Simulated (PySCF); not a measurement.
# Simulated absorption spectrum

BMe2(SiH3), C2H9BSi.
SMILES: `CB(C)[SiH3]`

Computed, not measured: TDDFT B3LYP/def2-SVPD, vertical, gas phase, core orbitals frozen in the response in PySCF. Isolated species at its PBE0-D3(BJ)/def2-SVP geometry, gas phase.

Broadening: Gaussians 0.5 eV wide at half height, area fixed by f = 4.319×10⁻⁹ ∫ε dν̃. The width is an assumption, not a result. The curve ends short of the highest state used, and states not computed would add to its high-energy end.

```json
{"λ (nm)": "166.3", "ε (L mol⁻¹ cm⁻¹)": "1994"}
{"λ (nm)": "173.1", "ε (L mol⁻¹ cm⁻¹)": "1440"}
{"λ (nm)": "179.9", "ε (L mol⁻¹ cm⁻¹)": "3397"}
{"λ (nm)": "186.7", "ε (L mol⁻¹ cm⁻¹)": "4070"}
{"λ (nm)": "193.4", "ε (L mol⁻¹ cm⁻¹)": "2000"}
{"λ (nm)": "200.2", "ε (L mol⁻¹ cm⁻¹)": "412"}
{"λ (nm)": "207.0", "ε (L mol⁻¹ cm⁻¹)": "54"}
{"λ (nm)": "213.8", "ε (L mol⁻¹ cm⁻¹)": "21"}
{"λ (nm)": "220.6", "ε (L mol⁻¹ cm⁻¹)": "10"}
{"λ (nm)": "227.4", "ε (L mol⁻¹ cm⁻¹)": "3"}
{"λ (nm)": "234.2", "ε (L mol⁻¹ cm⁻¹)": "2"}
{"λ (nm)": "241.0", "ε (L mol⁻¹ cm⁻¹)": "8"}
{"λ (nm)": "247.8", "ε (L mol⁻¹ cm⁻¹)": "36"}
{"λ (nm)": "254.5", "ε (L mol⁻¹ cm⁻¹)": "98"}
{"λ (nm)": "261.3", "ε (L mol⁻¹ cm⁻¹)": "179"}
{"λ (nm)": "268.1", "ε (L mol⁻¹ cm⁻¹)": "227"}
{"λ (nm)": "274.9", "ε (L mol⁻¹ cm⁻¹)": "212"}
{"λ (nm)": "281.7", "ε (L mol⁻¹ cm⁻¹)": "151"}
{"λ (nm)": "288.5", "ε (L mol⁻¹ cm⁻¹)": "86"}
{"λ (nm)": "295.3", "ε (L mol⁻¹ cm⁻¹)": "40"}
{"λ (nm)": "302.1", "ε (L mol⁻¹ cm⁻¹)": "16"}
{"λ (nm)": "308.9", "ε (L mol⁻¹ cm⁻¹)": "5"}
{"λ (nm)": "315.6", "ε (L mol⁻¹ cm⁻¹)": "2"}
{"λ (nm)": "322.4", "ε (L mol⁻¹ cm⁻¹)": "0"}
```

Question: Where are the band maxima, and which computed states make them?

Answer: 270 nm (4.59 eV), ε about 230, made up of S1 (100%); 185 nm (6.72 eV), ε about 4200, made up of S3 (50%) and S5 (41%) (ε in L mol⁻¹ cm⁻¹; maxima over ε = 5, shares over 10%). At its high-energy end, 7.46 eV, the curve is still rising (ε about 2000, from S6, S8, S9 and S10). The states used: S1 4.60 eV (f 0.0043); S2 5.86 eV (f 0.0004); S3 6.61 eV (f 0.045); S4 6.64 eV (f 0.0071); S5 6.86 eV (f 0.040); S6 7.40 eV (f 0.019); S7 7.68 eV (f 0.0040); S8 7.80 eV (f 0.028); S9 7.98 eV (f 0.085); S10 8.06 eV (f 0.221).

Question: Coming from long wavelengths, where does ε first pass 100 L mol⁻¹ cm⁻¹?

Answer: At about 287 nm (4.32 eV), 0.27 eV below S1.

Question: What would ε be at 6.72 eV, the highest of these maxima, with half the width (0.25 eV)?

Answer: About 5320 L mol⁻¹ cm⁻¹ against 4250, a factor of about 1.3; a lone state at its own centre would give exactly 2.

Question: On this curve, what absorbance would a 10⁻⁴ mol/L sample give at 308 nm over a 1 cm path?

Answer: 308 nm is 4.025 eV, where ε is about 6.3 L mol⁻¹ cm⁻¹, so A = ε c l ≈ 0.00063 (Beer–Lambert, with the gas-phase spectrum and the assumed width).

Timing: the TDDFT B3LYP/def2-SVPD run behind this (13 atoms in its input) took 27 s of wall time on one thread of Arm Neoverse N1, with a peak memory of 0.69 GiB. The host was shared with other jobs, which can slow a run.
